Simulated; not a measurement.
A set of 12 reactions (ligand exchange), with CCSD(T)/CBS values in kJ/mol:

```
                                                                                    reaction      ΔE
                                    `[CH3][In]([OH])[F]` + HCl → `[CH3][In]([OH])[Cl]` + H–F   -58.0
        `[SiH3]C#CS[SiH3]` + `[OH][Al]([Cl])[Br]` → `[SiH3][O][Al]([Cl])[Br]` + `C#CS[SiH3]`   -65.1
                     `O=C=N[Si](F)(Cl)Cl` + `S[SiH2]Cl` → `F[Si](Cl)(Cl)S[SiH2]Cl` + `N=C=O`    33.5
`C[CH2][AlH][AlH][SiH3]` + `C=C[Si](N)(O)Cl` → `C=C[Si](N)(Cl)O[SiH3]` + `C[CH2][AlH][AlH2]`   -95.6
                                 `C[N](C)[Ga]([F])[Br]` + H₂S → `C[N](C)[Ga]([F])[SH]` + HBr    37.4
                                            `COB(F)O[SiH3]` + CH₃OH → `CO[SiH3]` + `COB(O)F`     2.8
                                                   `BC[SiH]1CC1` + H–F → `F[SiH]1CC1` + `BC`  -101.2
    `O=C[SiH2][SiH2][AlH2]` + `N[SiH2][GeH3]` → `[AlH2][NH][SiH2][GeH3]` + `O=C[SiH2][SiH3]`   -96.4
                                          `SC[SiH2]S` + `N[SiH3]` → `[SiH3]N[SiH2]S` + CH₃SH   -65.7
                                             `O[Si](F)(Cl)Br` + H–F → `F[Si](F)(Cl)Br` + H₂O   -33.0
                `O[SiH](O)N[SiH](O)Cl` + `[OH][GeH3]` → `O[SiH](O)[O][GeH3]` + `N[SiH](O)Cl`   -51.2
                           `F[SiH](F)S[SiH3]` + `[SiH3]SS` → `[SiH3]SS[SiH3]` + `F[SiH](F)S`     1.3
```

Gas-phase electronic energies from the program, PBE0-D4/def2-TZVP geometries. CCSD(T)/CBS adds triple-zeta CCSD(T) − MP2 to the extrapolated MP2 energy (def2 sets, frozen cores). This one scheme is used for every species. Functionals use def2-TZVPP. B3LYP here is the variant with VWN-RPA as its local correlation; programs differ in this. def2 core potentials past Kr. For Br, Ga, Ge, In outer-core shells are correlated without core-valence functions, which leaves a few kJ/mol of doubt a bond. Scalar relativity is left out up to krypton. One conformer a species, not always the lowest.

**Question.** Give the mean, mean absolute and largest difference (level minus CCSD(T)/CBS, kJ/mol) for: r2SCAN-D4, ωB97X-V, ωB97M-V, B2PLYP, PBE, PBE0, B3LYP, MP2/def2-TZVPP, SCS-MP2/def2-TZVPP, CCSD(T)/def2-TZVPP, HF/def2-QZVPP, MP2/def2-QZVPP, SCS-MP2/def2-QZVPP, HF/CBS(def2). (An estimate is asked.)

**Answer.** Computed: 
| level | mean | mean absolute | largest |
| --- | --- | --- | --- |
| r2SCAN-D4 | 2.0 | 3.4 | 8.9 |
| ωB97X-V | 0.0 | 2.4 | -10.9 |
| ωB97M-V | -0.6 | 2.0 | -5.5 |
| B2PLYP | -1.3 | 4.2 | -15.2 |
| PBE | 7.1 | 9.7 | 32.2 |
| PBE0 | 4.7 | 5.3 | 22.1 |
| B3LYP | -0.6 | 5.6 | -22.5 |
| MP2/def2-TZVPP | -0.9 | 3.2 | -8.6 |
| SCS-MP2/def2-TZVPP | -2.5 | 4.5 | -12.2 |
| CCSD(T)/def2-TZVPP | 0.5 | 1.2 | 5.4 |
| HF/def2-QZVPP | -8.9 | 18.2 | -55.4 |
| MP2/def2-QZVPP | -1.4 | 2.9 | -9.3 |
| SCS-MP2/def2-QZVPP | -3.0 | 4.5 | -13.9 |
| HF/CBS(def2) | -9.0 | 18.3 | -55.6 |

The largest T1 diagnostic in the set is 0.018, for `N=C=O` (customary mark 0.02).

CCSD(T)/CBS is a level of theory with its own doubt, and the functionals carry their triple-zeta basis error, so these figures describe this set and don't rank the functionals.

Wall-clock times of runs on species here (2 to 15 atoms): PBE0-D4/def2-TZVPP single point (46 runs), 0.15 to 9 s each on 2 to 4 threads, plus one NVIDIA H100 GPU for 6 of the runs; B97M-V/def2-TZVPP single point (34 runs), 0.45 to 18 s each on 2 to 4 threads, plus one NVIDIA H100 GPU for one of the runs; CCSD(T)/def2-QZVPP single point (11 runs), 0.75 to 87 s each on 2 to 4 threads, plus one NVIDIA H100 GPU for one of the runs; wB97M-V/def2-TZVPP single point (46 runs), 0.55 to 23 s each on 2 to 4 threads, plus one NVIDIA H100 GPU for 6 of the runs; PBE0-D4/def2-TZVP relaxation (46 runs), 0.6 s to 2.9 min each on 2 to 4 threads, plus one NVIDIA H100 GPU for 7 of the runs; PBE0-D4/def2-TZVP vibrational analysis (34 runs), 0.8 s to 4.2 min each on 2 to 4 threads, plus one NVIDIA H100 GPU for one of the runs. They ran on various AMD EPYC, Arm Neoverse and Intel Xeon processors (where recorded). Some hosts and some GPUs were shared with other jobs. The program was a development build.
